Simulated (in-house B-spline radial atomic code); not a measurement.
Inner levels of thorium as electrons are removed. A shift is the extra binding of the orbital against the neutral atom ([Rn] 6d2 7s2). Computed with a B-spline radial code for spherical atoms: non-relativistic Hartree-Fock, average of the configuration, point nuclei.

This level leaves out relativity, spin-orbit splitting included, which matters for heavy ions.

| ion | configuration | shift of 4s (eV) | shift of 1s (eV) | shift of 4p (eV) | radius of 4s (bohr) | radius of 1s (bohr) | radius of 4p (bohr) | Σ<r²> (bohr²) | change of density at nucleus (bohr⁻³) |
| --- | --- | --- | --- | --- | --- | --- | --- | --- | --- |
| Th20+ | [Xe] 4f14 5d2 | 408.02 | 429.9 | 407.92 | 0.37317 | 0.016804 | 0.37308 | 12.118 | 22.165 |
| Th21+ | [Xe] 4f14 5d1 | 441.5 | 466.43 | 441.37 | 0.37293 | 0.016804 | 0.37279 | 11.268 | 46.055 |
| Th22+ | [Xe] 4f14 | 475.55 | 503.75 | 475.39 | 0.37267 | 0.016804 | 0.37249 | 10.45 | 70.788 |
| Th23+ | [Kr] 4d10 4f14 5s2 5p5 | 511.33 | 544.34 | 511.02 | 0.3724 | 0.016804 | 0.37264 | 9.7329 | 99.411 |
| Th24+ | [Kr] 4d10 4f14 5s2 5p4 | 547.57 | 585.61 | 547.11 | 0.37212 | 0.016804 | 0.37233 | 9.0361 | 128.76 |
| Th25+ | [Kr] 4d10 4f14 5s2 5p3 | ? | ? | ? | ? | ? | ? | ? | ? |
| Th26+ | [Kr] 4d10 4f14 5s2 5p2 | 621.39 | 670.21 | 620.62 | 0.37152 | 0.016804 | 0.37169 | 7.6999 | 189.62 |
| Th27+ | [Kr] 4d10 4f14 5s2 5p1 | 658.96 | 713.53 | 658.04 | 0.3712 | 0.016804 | 0.37135 | 7.0587 | 221.15 |
| Th28+ | [Kr] 4d10 4f14 5s2 | 696.97 | 757.52 | 695.89 | 0.37088 | 0.016804 | 0.371 | 6.4344 | 253.39 |
| Th29+ | [Kr] 4d10 4f14 5s1 | 735.12 | 802.04 | 734.81 | 0.37104 | 0.016804 | 0.37058 | 5.849 | -226.88 |
| Th30+ | [Kr] 4d10 4f14 | 773.67 | 847.19 | 774.13 | 0.37081 | 0.016804 | 0.37015 | 5.2779 | -724.78 |
| Th31+ | [Kr] 4d10 4f13 | 832.3 | 915.83 | 832.59 | 0.3692 | 0.016804 | 0.36831 | 5.0603 | -684.08 |
| Th32+ | [Kr] 4d10 4f12 | 891.76 | 985.93 | 891.9 | 0.36757 | 0.016804 | 0.36646 | 4.8515 | -641.66 |
| Th33+ | [Kr] 4d10 4f11 | 952.03 | 1057.48 | 952.03 | 0.36593 | 0.016804 | 0.36461 | 4.6509 | -597.54 |
| Th34+ | [Kr] 4d10 4f10 | 1013.11 | 1130.49 | 1012.99 | 0.36428 | 0.016804 | 0.36275 | 4.4581 | -551.72 |
| Th35+ | [Kr] 4d10 4f9 | 1074.97 | 1204.94 | 1074.76 | 0.36262 | 0.016804 | 0.36088 | 4.2725 | -504.18 |
| Th36+ | [Kr] 4d10 4f8 | 1137.61 | 1280.83 | 1137.34 | 0.36096 | 0.016804 | 0.35901 | 4.0939 | -454.94 |
| Th37+ | [Kr] 4d10 4f7 | 1201.03 | 1358.16 | 1200.7 | 0.35928 | 0.016804 | 0.35715 | 3.9217 | -404 |
| Th38+ | [Kr] 4d10 4f6 | 1265.2 | 1436.91 | 1264.86 | 0.35761 | 0.016804 | 0.35528 | 3.7556 | -351.39 |
| Th39+ | [Kr] 4d10 4f5 | ? | ? | ? | ? | ? | ? | ? | ? |
| Th40+ | [Kr] 4d10 4f4 | ? | ? | ? | ? | ? | ? | ? | ? |
| Th41+ | [Kr] 4d10 4f3 | 1462.2 | 1681.7 | 1461.95 | 0.35258 | 0.016804 | 0.3497 | 3.2911 | -183.33 |
| Th42+ | [Kr] 4d10 4f2 | 1529.34 | 1766.12 | 1529.16 | 0.3509 | 0.016804 | 0.34786 | 3.1465 | -123.94 |
| Th43+ | [Kr] 4d10 4f1 | 1597.2 | 1851.96 | 1597.13 | 0.34923 | 0.016804 | 0.34601 | 3.0067 | -62.847 |

Fill in the row of Th25+.

shift of 4s (eV): 584.26; shift of 1s (eV): 627.57; shift of 4p (eV): 583.65; radius of 4s (bohr): 0.37183; radius of 1s (bohr): 0.016804; radius of 4p (bohr): 0.37202; Σ<r²> (bohr²): 8.3588; change of density at nucleus (bohr⁻³): 158.84.

Fill in the row of Th39+.

shift of 4s (eV): 1330.13; shift of 1s (eV): 1517.09; shift of 4p (eV): 1329.78; radius of 4s (bohr): 0.35593; radius of 1s (bohr): 0.016804; radius of 4p (bohr): 0.35342; Σ<r²> (bohr²): 3.5953; change of density at nucleus (bohr⁻³): -297.06.

Fill in the row of Th40+.

shift of 4s (eV): 1395.8; shift of 1s (eV): 1598.69; shift of 4p (eV): 1395.48; radius of 4s (bohr): 0.35425; radius of 1s (bohr): 0.016804; radius of 4p (bohr): 0.35156; Σ<r²> (bohr²): 3.4406; change of density at nucleus (bohr⁻³): -241.04.

Timing: 25 timed runs behind this took 0.07 to 0.14 s of wall time each (median 0.09 s), on one thread (processor not recorded).
